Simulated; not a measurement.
The numbers below are computed, except where a source is named.
Species: the manganese ion Mn3+. Configuration: [Ar] 3d(3/2: 3, 5/2: 1). Level of theory: Dirac Kohn-Sham, PBE, spin-unpolarised, spherical densities, finite nucleus; Fermi nuclear charge, rms radius 3.7057 fm (a radial shooting solver on a logarithmic mesh with Libxc functionals).

Normalised radial functions P(r) = r R(r) (large component), r in bohr:

```
   r/bohr * 2p3/2 (the largest magnitude, 1.94, reaches the edge; | marks zero)
 0.004668 *
 0.005934 *
 0.007543 |*
 0.009589 |*
  0.01219 | *
   0.0155 |  *
   0.0197 |   *
  0.02504 |     *
  0.03184 |        *
  0.04047 |            *
  0.05145 |                  *
  0.06541 |                         *
  0.08315 |                                 *
   0.1057 |                                          *
   0.1344 |                                                  *
   0.1708 |                                                      *
   0.2172 |                                                      *
   0.2761 |                                               *
   0.3509 |                                    *
   0.4461 |                       *
   0.5672 |            *
    0.721 |    *
   0.9166 | *
    1.165 *
    1.481 *
    1.883 *
    2.394 *
    3.043 *
    3.869 *
```

2p3/2: eigenvalue -663.55 eV, 0 radial nodes, <r> = 0.248 bohr, 90 % of the charge inside 0.406 bohr.

The calculation behind this needed 0.09 s of wall time on one thread (processor not recorded).
